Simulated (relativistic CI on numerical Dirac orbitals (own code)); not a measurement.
Radial Dirac CI calculation of Fr⁵⁺.

Command:

```sh
python run_levels.py task.json out
```

Input:

```
atom Fr  Z=87  charge=5  electrons=82
nucleus A=223  rms_radius_fm=5.6951
hamiltonian dirac-coulomb  breit=on  qed=off  c_scale=1
orbitals kli  potential=per-configuration
slater_scale 1
correlation none
mixing on
grid step=0.0125 r_max=43.2
scf mixing=0.4 start=green max_iterations=150 tolerance=2e-08 node_fill=0.05
configurations
  [Xe] 4f14 5d10 6s2 6p2
  [Xe] 4f14 5d10 6s 6p3
end
```

Output:

```
SCF 1: [Xe] 4f14 5d10 6s2 6p2
 iter      energy (Ha)   residual   last orbital (Ha)
    1    -24211.637619   4.33e+00     -3.96742
    2    -24292.675405   1.40e+00     -2.76175
    3    -24301.946815   2.60e-01     -2.29737
    4    -24302.311731   1.59e-01     -2.30749
    5    -24302.386681   7.34e-03     -2.26017
    6    -24302.386109   6.29e-03     -2.25823
    7    -24302.387250   2.55e-04     -2.25888
    8    -24302.387218   1.46e-04     -2.25866
    9    -24302.387235   2.11e-05     -2.25870
   10    -24302.387239   6.35e-06     -2.25871
   11    -24302.387238   1.95e-08     -2.25871
SCF 2: [Xe] 4f14 5d10 6s 6p3
 iter      energy (Ha)   residual   last orbital (Ha)
    1    -24211.236512   4.32e+00     -3.96742
    2    -24291.988894   1.40e+00     -2.75491
    3    -24301.251505   2.61e-01     -2.28953
    4    -24301.607453   1.59e-01     -2.30171
    5    -24301.682672   7.17e-03     -2.25511
    6    -24301.682370   6.05e-03     -2.25386
    7    -24301.683398   2.33e-04     -2.25451
    8    -24301.683377   1.15e-04     -2.25431
    9    -24301.683389   1.59e-05     -2.25435
   10    -24301.683391   7.28e-06     -2.25435
   11    -24301.683390   3.25e-08     -2.25435
   12    -24301.683390   5.85e-09     -2.25435
orbital energies (Ha): 5s -10.2144  5p1/2 -8.3410  5p3/2 -7.0379  5d3/2 -4.3239  5d5/2 -4.1410  6s -3.0173  6p1/2 -2.4889  6p3/2 -2.2587
configuration averages (Ha): Dirac-Coulomb, Breit, QED
  6s2 6p2                     -24302.387238   30.626934    0.000000
  6s 6p3                      -24301.683390   30.627112    0.000000
levels: no., configuration, term, J, E (cm-1), weight
   1 6s2 6p2                3P   0                0.0  0.78
   2 6s2 6p2                3P   1            41811.0  1.00
   3 6s2 6p2                1D   2            49696.1  0.54
   4 6s2 6p2                3P   2            98461.6  0.54
   5 6s2 6p2                1S   0           117025.5  0.78
   6 6s 6p3                 5S*  2           146361.9  0.70
   7 6s 6p3                 3D*  1           178475.1  0.57
   8 6s 6p3                 3D*  2           193901.6  0.63
   9 6s 6p3                 3D*  3           209698.3  1.00
  10 6s 6p3                 3P*  0           220015.5  1.00
  11 6s 6p3                 3P*  1           227836.2  0.57
  12 6s 6p3                 1D*  2           235476.4  0.45
  13 6s 6p3                 3S*  1           246054.4  0.50
  14 6s 6p3                 1D*  2           275163.4  0.52
lowest total energy -24272.058972 Ha
end: converged
```

Against the reference input this run has: QED terms off. The reference run ends at -24250.743953 Ha with Breit and QED terms.
